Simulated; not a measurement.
A set of 12 reactions (ligand exchange), with CCSD(T)/CBS values in kJ/mol:

| reaction | ΔE |
| --- | --- |
| `B[CH](Cl)[GaH2]` + `PS` → `S[PH][GaH2]` + `BCCl` | -21.4 |
| `N[SiH2][O][GeH2][NH2]` + `N[SiH](N)F` → `N[SiH2]N[SiH](N)F` + `[NH2][GeH2][OH]` | 60.3 |
| `BCBN` + `C=C([SiH3])S` → `BSC(=C)[SiH3]` + `CBN` | -92.6 |
| `[OH][GeH]([F])[S][SiH3]` + `O[SiH2][NH][AlH2]` → `[AlH2][NH][SiH2]O[SiH3]` + `[OH][GeH]([F])[SH]` | -42.4 |
| `[SiH3]N[SiH2]O[SiH3]` + `OB(Cl)Cl` → `[SiH3]OB(Cl)Cl` + `O[SiH2]N[SiH3]` | 16.9 |
| `CB(O)[SiH3]` + `[OH][GaH][F]` → `[F][GaH][O][SiH3]` + `CBO` | -127.6 |
| `NC([SiH3])[SiH2]O` + `C=CCO` → `C=CCO[SiH3]` + `NC[SiH2]O` | -92.7 |
| `C[B]([GeH3])[AlH][F]` + `N[SiH3]` → `[F][AlH][NH][SiH3]` + `C[BH][GeH3]` | -134.6 |
| `[SiH3][CH2][SnH2][Cl]` + `OC[SiH2]Cl` → `[SiH3]OC[SiH2]Cl` + `[CH3][SnH2][Cl]` | -83.1 |
| `C[SiH](O)S` + H₂Se → `C[SiH](S)[SeH]` + H₂O | 33.8 |
| `C[CH](C)[Zn][F]` + `CC(C)(C)O` → `CC(C)(C)[O][Zn][F]` + `CCC` | -57.2 |
| `C#[C][In]([Cl])[Cl]` + `[SiH3]N[SiH3]` → `[SiH3][N]([SiH3])[In]([Cl])[Cl]` + `C#C` | -8.9 |

Gas-phase electronic energies from the program, PBE0-D4/def2-TZVP geometries. CBS: MP2 limit from def2 TZ/QZ plus the TZ coupled-cluster correction, frozen cores. This one scheme is used for every species. Functionals use def2-TZVPP. B3LYP here is the variant with VWN-RPA as its local correlation; programs differ in this. Elements past krypton have def2 core potentials. For Ga, Ge, In, Se, Sn outer-core shells are correlated without core-valence functions, which leaves a few kJ/mol of doubt a bond. Scalar relativity is left out up to krypton. Each species was taken in one conformer, which may not be the lowest. Close contacts that the SMILES don't draw, and that count in the energies: Ga···Cl 2.52 Å in `B[CH](Cl)[GaH2]`; Ga···S 2.53 Å in `S[PH][GaH2]`.

Give the mean, mean absolute and largest difference (level minus CCSD(T)/CBS, kJ/mol) for: r2SCAN-D4, PBE0-D4, ωB97X-V, ωB97M-V, PBE, r2SCAN, B3LYP, HF/def2-TZVPP, MP2/def2-TZVPP, MP2/def2-QZVPP, SCS-MP2/def2-QZVPP, HF/CBS(def2), MP2/CBS(def2), CCSD/CBS(def2). (Estimate.)

The calculation gave: 
```json
{"level": "r2SCAN-D4", "mean": "2.9", "mean absolute": "3.0", "largest": "8.9"}
{"level": "PBE0-D4", "mean": "5.3", "mean absolute": "7.3", "largest": "15.4"}
{"level": "ωB97X-V", "mean": "2.3", "mean absolute": "3.1", "largest": "11.5"}
{"level": "ωB97M-V", "mean": "2.6", "mean absolute": "3.2", "largest": "11.5"}
{"level": "PBE", "mean": "8.2", "mean absolute": "9.3", "largest": "26.0"}
{"level": "r2SCAN", "mean": "3.1", "mean absolute": "3.1", "largest": "11.3"}
{"level": "B3LYP", "mean": "1.8", "mean absolute": "6.5", "largest": "20.9"}
{"level": "HF/def2-TZVPP", "mean": "-5.6", "mean absolute": "18.4", "largest": "-32.9"}
{"level": "MP2/def2-TZVPP", "mean": "-0.6", "mean absolute": "3.2", "largest": "-8.6"}
{"level": "MP2/def2-QZVPP", "mean": "-1.6", "mean absolute": "2.7", "largest": "-8.3"}
{"level": "SCS-MP2/def2-QZVPP", "mean": "-2.4", "mean absolute": "4.9", "largest": "-12.7"}
{"level": "HF/CBS(def2)", "mean": "-6.6", "mean absolute": "19.6", "largest": "-35.0"}
{"level": "MP2/CBS(def2)", "mean": "-1.7", "mean absolute": "3.0", "largest": "-7.5"}
{"level": "CCSD/CBS(def2)", "mean": "-0.7", "mean absolute": "2.6", "largest": "-4.5"}
```

The largest T1 diagnostic in the set is 0.015, for `CC(C)(C)[O][Zn][F]` (customary mark 0.02).

CCSD(T)/CBS is a level of theory with its own doubt, and the functionals carry their triple-zeta basis error, so these figures describe this set and don't rank the functionals.

Wall times of runs on species here (3 to 16 atoms): PBE0-D4/def2-TZVPP single point (48 runs), 0.2 to 13 s each on 2 to 8 threads, plus one NVIDIA H100 GPU for 5 of the runs; B97M-V/def2-TZVPP single point (38 runs), 0.55 to 19 s each on 2 to 8 threads, plus one NVIDIA H100 GPU for 2 of the runs; CCSD(T)/def2-QZVPP single point (7 runs), 1.4 to 49 s each on 2 to 4 threads, plus one NVIDIA H100 GPU for 2 of the runs; wB97M-V/def2-TZVPP single point (48 runs), 0.55 to 23 s each on 2 to 8 threads, plus one NVIDIA H100 GPU for 5 of the runs; PBE0-D4/def2-TZVP relaxation (48 runs), 0.8 s to 4 min each on 2 to 8 threads, plus one NVIDIA H100 GPU for 6 of the runs; PBE0-D4/def2-TZVP vibrational analysis (37 runs), 0.8 s to 4.9 min each on 2 to 8 threads, plus one NVIDIA H100 GPU for 3 of the runs. They ran on various AMD EPYC, Arm Neoverse and Intel Xeon processors (where recorded). Some hosts and some GPUs were shared with other jobs. The program was a development build.
